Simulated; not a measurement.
The astatine ion At22+, configuration [Kr] 4d10 4f14 5s2 5p1. Calculated with a radial shooting solver on a logarithmic mesh with Libxc functionals: Dirac Kohn-Sham, exchange-only PBE, spin-unpolarised, spherical densities, finite nucleus; open shells fill j = l - 1/2 first; Fermi nuclear charge, rms radius 5.5391 fm.

Normalised radial functions P(r) = r R(r) (large component), r in bohr:

r	4d5/2	5p1/2	5p3/2
0.001308	0.0000	0.0229	0.0040
0.001499	0.0001	0.0262	0.0052
0.001703	0.0001	0.0299	0.0066
0.001952	0.0002	0.0345	0.0084
0.002218	0.0002	0.0395	0.0106
0.002541	0.0003	0.0458	0.0136
0.002888	0.0005	0.0527	0.0170
0.003309	0.0007	0.0612	0.0217
0.003791	0.0010	0.0713	0.0275
0.004309	0.0015	0.0824	0.0342
0.004936	0.0021	0.0961	0.0431
0.00561	0.0031	0.1112	0.0534
0.006428	0.0045	0.1296	0.0667
0.007306	0.0064	0.1495	0.0819
0.00837	0.0092	0.1735	0.1011
0.009513	0.0130	0.1988	0.1225
0.0109	0.0186	0.2286	0.1490
0.01239	0.0260	0.2589	0.1776
0.01419	0.0369	0.2928	0.2117
0.01613	0.0510	0.3251	0.2467
0.01848	0.0713	0.3580	0.2859
0.02117	0.0987	0.3867	0.3252
0.02406	0.1329	0.4065	0.3596
0.02757	0.1801	0.4156	0.3896
0.03133	0.2368	0.4082	0.4070
0.0359	0.3119	0.3780	0.4080
0.0408	0.3976	0.3240	0.3869
0.04674	0.5045	0.2359	0.3349
0.05312	0.6175	0.1237	0.2541
0.06086	0.7451	-0.0229	0.1336
0.06917	0.8630	-0.1773	-0.0084
0.07925	0.9710	-0.3418	-0.1782
0.0908	1.0410	-0.4820	-0.3472
0.1032	1.0505	-0.5650	-0.4800
0.1182	0.9773	-0.5728	-0.5619
0.1344	0.8127	-0.4855	-0.5559
0.154	0.5278	-0.2872	-0.4418
0.175	0.1636	-0.0186	-0.2333
0.2005	-0.2965	0.3088	0.0689
0.2278	-0.7537	0.5941	0.3788
0.261	-1.2030	0.7956	0.6605
0.2967	-1.5326	0.8278	0.8082
0.3399	-1.7336	0.6591	0.7800
0.3863	-1.7611	0.3208	0.5599
0.4426	-1.6288	-0.1672	0.1509
0.5071	-1.3718	-0.6853	-0.3573
0.5763	-1.0700	-1.0965	-0.8240
0.6603	-0.7454	-1.3612	-1.1980
0.7504	-0.4800	-1.4072	-1.3635
0.8597	-0.2672	-1.2561	-1.3204
0.9771	-0.1359	-0.9889	-1.1132
1.119	-0.0571	-0.6650	-0.8024
1.272	-0.0215	-0.3965	-0.5105
1.458	-0.0063	-0.1933	-0.2671
1.657	-0.0016	-0.0824	-0.1221
1.898	-0.0003	-0.0270	-0.0433
2.157	0.0000	-0.0076	-0.0132
2.472	0.0000	-0.0015	-0.0029

4d5/2: eigenvalue -988.36 eV, 1 radial node at r = 0.184 bohr, <r> = 0.405 bohr, 90 % of the charge inside 0.599 bohr. 5p1/2: eigenvalue -604.17 eV, 3 radial nodes at r = 0.0597, 0.176, 0.423 bohr, <r> = 0.748 bohr, 90 % of the charge inside 1.05 bohr. 5p3/2 (empty): eigenvalue -563.09 eV, 3 radial nodes at r = 0.0687, 0.195, 0.462 bohr, <r> = 0.801 bohr, 90 % of the charge inside 1.12 bohr.

Time and hardware: the run behind this needed 0.14 s of wall time on one thread (processor not recorded).
